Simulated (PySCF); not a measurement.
B(Me)2(OH)(NH3) (C2H10BNO), SMILES CB(C)O.N (of its parts, which are bonded in the computed structure), neutral, multiplicity 1.

Coordinates come from a PBE0-D3(BJ)/def2-SVP optimisation. The structure was generated by enumeration; whether it is a known compound was not checked. Other conformers were not sampled.

Two levels are set side by side: PBE/def2-TZVP (PySCF) and r2SCAN/def2-TZVP (PySCF). Same geometry, gas phase. Differences are taken from unrounded values.

```json
[
 {"quantity": "orbital gap (eV)", "r2SCAN": "6.02"},
 {"quantity": "highest occupied level (eV)", "r2SCAN": "-5.97"},
 {"quantity": "lowest empty level (eV)", "r2SCAN": "0.06"},
 {"quantity": "dipole moment (D)", "r2SCAN": "4.50"},
 {"quantity": "mean polarisability (bohr³)", "r2SCAN": "57.0"}
]
```

Question: What does PBE give, and how far is it from r2SCAN? (An estimate is asked for; the answer gives what the named calculation found.)

Answer: 
```csv
quantity,PBE,PBE minus r2SCAN
orbital gap (eV),5.00,-1.02
highest occupied level (eV),-5.67,0.29
lowest empty level (eV),-0.67,-0.72
dipole moment (D),4.41,-0.09
mean polarisability (bohr³),59.1,2.1
```

Rough cost on one machine, each run with all the roots and properties that it gave: r2SCAN against PBE about 3 times.
